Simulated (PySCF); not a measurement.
## Substituent chemical shifts

Parent skeleton `[CH2:1]=[CH:2][SiH:3]([OH:4])[SH:5]`; one hydrogen on atom 4 is replaced by X. Hydrogens on one atom are averaged.

One averaged value for each set of equivalent atoms, a single conformation, in vacuum, non-relativistic Hamiltonian. Shieldings: GIAO PBE0/pcSseg-1; structure optimised with GFN2-xTB; PySCF 2.14.

Scale: ¹³C and ²⁹Si and ¹H vs TMS; H2O for ¹⁷O; ³³S against CS2 (reference shieldings calculated alike).

(1) Give δ (ppm) for X = iPr, cPr, C2H5, nPr, vinyl, CH3, tBu, allyl.

(2) Which position responds most, and to which substituents?

Results:

(1) 
| X | SMILES | C1 | C2 | Si3 | O4 | S5 | H(C1) | H(C2) | H(Si3) | H(S5) |
| --- | --- | --- | --- | --- | --- | --- | --- | --- | --- | --- |
| iPr | C=C[Si@@H](S)OC(C)C | 141.7 | 148.9 | -15.6 | 69.4 | -204.0 | 6.12 | 6.68 | 5.98 | -0.11 |
| cPr | C=C[Si@@H](S)OC1CC1 | 141.4 | 148.1 | -10.8 | 51.1 | -203.3 | 6.11 | 6.60 | 5.85 | -0.14 |
| C2H5 | C=C[Si@@H](S)OCC | 146.2 | 146.1 | -15.6 | 63.0 | -190.1 | 6.38 | 6.58 | 5.49 | 0.48 |
| nPr | C=C[Si@@H](S)OCCC | 140.7 | 149.2 | -9.6 | 41.6 | -208.3 | 6.12 | 6.56 | 6.01 | -0.17 |
| vinyl | C=CO[Si@@H](S)C=C | 141.7 | 147.2 | -15.5 | 121.7 | -193.9 | 6.17 | 6.67 | 6.04 | 0.00 |
| CH3 | C=C[Si@H](S)OC | 145.9 | 145.6 | -12.4 | 30.2 | -186.7 | 6.35 | 6.54 | 5.45 | 0.52 |
| tBu | C=C[Si@@H](S)OC(C)(C)C | 144.0 | 147.7 | -20.8 | 86.1 | -213.2 | 6.53 | 6.49 | 5.86 | 0.52 |
| allyl | C=CCO[Si@@H](S)C=C | 142.8 | 143.8 | -4.8 | 42.4 | -224.0 | 6.46 | 6.15 | 5.77 | 0.57 |

(2) O4: from 30.2 ppm with CH3 to 121.7 ppm with vinyl.

Experimental scales use liquid or dissolved standards, which lie at an offset from isolated H2O (liquid H2O: subtract about 36 ppm).

Time and hardware: 8 timed runs behind this (PBE0/pcSseg-1 NMR shielding; inputs of 14 to 23 atoms) needed 55 s to 3.2 min of wall time each (median 1.9 min), on one thread of Intel Xeon at 2.5 GHz. The hosts were shared with other jobs, which can slow a run.
